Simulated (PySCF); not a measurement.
Isomers of C4H17NSi3.

All values: PBE0/pcSseg-1 (PySCF) at GFN2-xTB geometries, gas phase, one conformer each.

(1) Rank by HOMO energy, lowest first.
A. `[CH3:1][N:2]([CH3:3])[SiH2:4][CH2:5][SiH2:6][CH2:7][SiH3:8]` with C1–N2–Si4–C5 -80°, N2–Si4–C5–Si6 179°, Si4–C5–Si6–C7 56°, C5–Si6–C7–Si8 55°
B. `[CH3:1][CH2:2][CH2:3][CH2:4][N:5]([SiH3:6])[SiH2:7][SiH3:8]` with C1–C2–C3–C4 -178°, C2–C3–C4–N5 179°, C3–C4–N5–Si6 83°, C4–N5–Si7–Si8 85°
C. `[CH3:1][C:2]([CH3:3])([CH2:4][SiH2:5][SiH3:6])[NH:7][SiH3:8]` with C1–C2–C4–Si5 -176°, C2–C4–Si5–Si6 54°, C1–C2–N7–Si8 -78°
D. `[CH3:1][C@H:2]([SiH2:3][NH:4][SiH3:5])[SiH:6]([CH3:7])[CH3:8]` with C1–C2–Si3–N4 -174°, C2–Si3–N4–Si5 136°, C1–C2–Si6–C7 78°
E. `[CH3:1][CH2:2][CH2:3][CH2:4][SiH2:5][N:6]([SiH3:7])[SiH3:8]` with C1–C2–C3–C4 180°, C2–C3–C4–Si5 177°, C3–C4–Si5–N6 -57°, C4–Si5–N6–Si7 146°

(2) Rank by the lowest Hirshfeld charge on any atom, lowest value first.
A. `[CH3:1][CH2:2][SiH2:3][Si@@H:4]([CH2:5][CH3:6])[SiH2:7][NH2:8]` with C1–C2–Si3–Si4 178°, C2–Si3–Si4–C5 -179°, Si3–Si4–C5–C6 180°, Si3–Si4–Si7–N8 -70°, Si4–Si7–N8–H -52° and 171°
B. `[CH3:1][C:2]([CH3:3])([CH2:4][SiH2:5][SiH3:6])[NH:7][SiH3:8]` with C1–C2–C4–Si5 -176°, C2–C4–Si5–Si6 54°, C1–C2–N7–Si8 -78°
C. `[CH3:1][N:2]([CH3:3])[SiH2:4][CH2:5][SiH2:6][CH2:7][SiH3:8]` with C1–N2–Si4–C5 -80°, N2–Si4–C5–Si6 179°, Si4–C5–Si6–C7 56°, C5–Si6–C7–Si8 55°
D. `[CH3:1][CH2:2][CH2:3][CH2:4][SiH2:5][N:6]([SiH3:7])[SiH3:8]` with C1–C2–C3–C4 180°, C2–C3–C4–Si5 177°, C3–C4–Si5–N6 -57°, C4–Si5–N6–Si7 146°
E. `[CH3:1][N:2]([CH3:3])[SiH2:4][SiH2:5][CH2:6][CH2:7][SiH3:8]` with C1–N2–Si4–Si5 41°, N2–Si4–Si5–C6 -89°, Si4–Si5–C6–C7 -176°, Si5–C6–C7–Si8 -177°
F. `[CH3:1][C:2]([CH3:3])([CH3:4])[NH:5][SiH2:6][SiH2:7][SiH3:8]` with C2–N5–Si6–Si7 180°, N5–Si6–Si7–Si8 73°

(3) Rank by dipole moment, highest first.
A. `[CH3:1][CH2:2][CH2:3][CH2:4][SiH2:5][N:6]([SiH3:7])[SiH3:8]` with C1–C2–C3–C4 180°, C2–C3–C4–Si5 177°, C3–C4–Si5–N6 -57°, C4–Si5–N6–Si7 146°
B. `[CH3:1][N:2]([CH3:3])[SiH2:4][CH2:5][SiH2:6][CH2:7][SiH3:8]` with C1–N2–Si4–C5 -80°, N2–Si4–C5–Si6 179°, Si4–C5–Si6–C7 56°, C5–Si6–C7–Si8 55°
C. `[CH3:1][CH2:2][CH2:3][N:4]([CH3:5])[SiH:6]([SiH3:7])[SiH3:8]` with C1–C2–C3–N4 174°, C2–C3–N4–C5 70°, C3–N4–Si6–Si7 76°
D. `[CH3:1][C:2]([CH3:3])([CH2:4][SiH2:5][SiH3:6])[NH:7][SiH3:8]` with C1–C2–C4–Si5 -176°, C2–C4–Si5–Si6 54°, C1–C2–N7–Si8 -78°
E. `[CH3:1][C@H:2]([SiH2:3][NH:4][SiH3:5])[SiH:6]([CH3:7])[CH3:8]` with C1–C2–Si3–N4 -174°, C2–Si3–N4–Si5 136°, C1–C2–Si6–C7 78°

## Answers

(1) E (-7.40 eV), D (-7.12 eV), C (-6.97 eV), B (-6.70 eV), A (-6.19 eV).

(2) D (-0.342 e), A (-0.322 e), C (-0.256 e), F (-0.236 e), B (-0.219 e), E (-0.177 e).

(3) D (1.86 D), C (1.44 D), E (1.04 D), B (0.87 D), A (0.66 D).

All values together:

```csv
SMILES,μ (D),HOMO (eV),LUMO (eV),lowest IAO charge (e),highest IAO charge (e),lowest Hirshfeld charge (e),highest Hirshfeld charge (e)
CCCN(C)[SiH]([SiH3])[SiH3],1.44,-6.16,-0.53,-0.491 (N),+0.461 (Si),-0.174 (N),+0.222 (Si)
C[C@H]([SiH2]N[SiH3])[SiH](C)C,1.04,-7.12,0.31,-0.945 (N),+0.913 (Si),-0.328 (N),+0.369 (Si)
CC[Si]([SiH3])([SiH3])N(C)C,1.43,-6.19,-0.40,-0.514 (C),+0.616 (Si),-0.174 (N),+0.255 (Si)
CN(C)[SiH2][SiH2]CC[SiH3],0.90,-6.27,0.02,-0.523 (C),+0.602 (Si),-0.177 (N),+0.314 (Si)
CC(C)([SiH3])CN[SiH2][SiH3],0.91,-6.74,-0.11,-0.674 (N),+0.611 (Si),-0.234 (N),+0.300 (Si)
CC[SiH2][Si@@H](CC)[SiH2]N,1.29,-7.18,-0.24,-0.840 (N),+0.616 (Si),-0.322 (N),+0.274 (Si)
CN(C)[SiH2]C[SiH2]C[SiH3],0.87,-6.19,0.60,-0.856 (C),+0.876 (Si),-0.256 (C),+0.360 (Si)
CC(C)(C)N[SiH2][SiH2][SiH3],1.44,-6.75,-0.33,-0.674 (N),+0.610 (Si),-0.236 (N),+0.271 (Si)
CC(C)(C[SiH2][SiH3])N[SiH3],1.86,-6.97,0.27,-0.672 (N),+0.725 (Si),-0.219 (N),+0.340 (Si)
CCCC[SiH2]N([SiH3])[SiH3],0.66,-7.40,0.03,-1.029 (N),+0.871 (Si),-0.342 (N),+0.365 (Si)
CCCCN([SiH3])[SiH2][SiH3],1.03,-6.70,-0.35,-0.762 (N),+0.729 (Si),-0.259 (N),+0.339 (Si)
CC[Si](C)(C)N([SiH3])[SiH3],0.62,-7.09,0.19,-1.030 (N),+1.157 (Si),-0.345 (N),+0.430 (Si)
```

Conformers: `[CH3:1][CH2:2][CH2:3][N:4]([CH3:5])[SiH:6]([SiH3:7])[SiH3:8]` with C1–C2–C3–N4 174°, C2–C3–N4–C5 70°, C3–N4–Si6–Si7 76°; `[CH3:1][C@H:2]([SiH2:3][NH:4][SiH3:5])[SiH:6]([CH3:7])[CH3:8]` with C1–C2–Si3–N4 -174°, C2–Si3–N4–Si5 136°, C1–C2–Si6–C7 78°; `[CH3:1][CH2:2][Si:3]([SiH3:4])([SiH3:5])[N:6]([CH3:7])[CH3:8]` with C1–C2–Si3–Si4 177°, C2–Si3–N6–C7 -166°; `[CH3:1][N:2]([CH3:3])[SiH2:4][SiH2:5][CH2:6][CH2:7][SiH3:8]` with C1–N2–Si4–Si5 41°, N2–Si4–Si5–C6 -89°, Si4–Si5–C6–C7 -176°, Si5–C6–C7–Si8 -177°; `[CH3:1][C:2]([CH3:3])([SiH3:4])[CH2:5][NH:6][SiH2:7][SiH3:8]` with C1–C2–C5–N6 -62°, C2–C5–N6–Si7 125°, C5–N6–Si7–Si8 -168°; `[CH3:1][CH2:2][SiH2:3][Si@@H:4]([CH2:5][CH3:6])[SiH2:7][NH2:8]` with C1–C2–Si3–Si4 178°, C2–Si3–Si4–C5 -179°, Si3–Si4–C5–C6 180°, Si3–Si4–Si7–N8 -70°, Si4–Si7–N8–H -52° and 171°; `[CH3:1][N:2]([CH3:3])[SiH2:4][CH2:5][SiH2:6][CH2:7][SiH3:8]` with C1–N2–Si4–C5 -80°, N2–Si4–C5–Si6 179°, Si4–C5–Si6–C7 56°, C5–Si6–C7–Si8 55°; `[CH3:1][C:2]([CH3:3])([CH3:4])[NH:5][SiH2:6][SiH2:7][SiH3:8]` with C2–N5–Si6–Si7 180°, N5–Si6–Si7–Si8 73°; `[CH3:1][C:2]([CH3:3])([CH2:4][SiH2:5][SiH3:6])[NH:7][SiH3:8]` with C1–C2–C4–Si5 -176°, C2–C4–Si5–Si6 54°, C1–C2–N7–Si8 -78°; `[CH3:1][CH2:2][CH2:3][CH2:4][SiH2:5][N:6]([SiH3:7])[SiH3:8]` with C1–C2–C3–C4 180°, C2–C3–C4–Si5 177°, C3–C4–Si5–N6 -57°, C4–Si5–N6–Si7 146°; `[CH3:1][CH2:2][CH2:3][CH2:4][N:5]([SiH3:6])[SiH2:7][SiH3:8]` with C1–C2–C3–C4 -178°, C2–C3–C4–N5 179°, C3–C4–N5–Si6 83°, C4–N5–Si7–Si8 85°; `[CH3:1][CH2:2][Si:3]([CH3:4])([CH3:5])[N:6]([SiH3:7])[SiH3:8]` with C1–C2–Si3–C4 -67°, C2–Si3–N6–Si7 68°.

Run times: 12 timed runs behind this (PBE0/pcSseg-1 NMR shielding; inputs of 25 atoms) took 88 s to 3.9 min of wall time each (median 2.9 min), on one thread of various Arm Neoverse and Intel Xeon processors. The hosts were shared, so the times are rough.
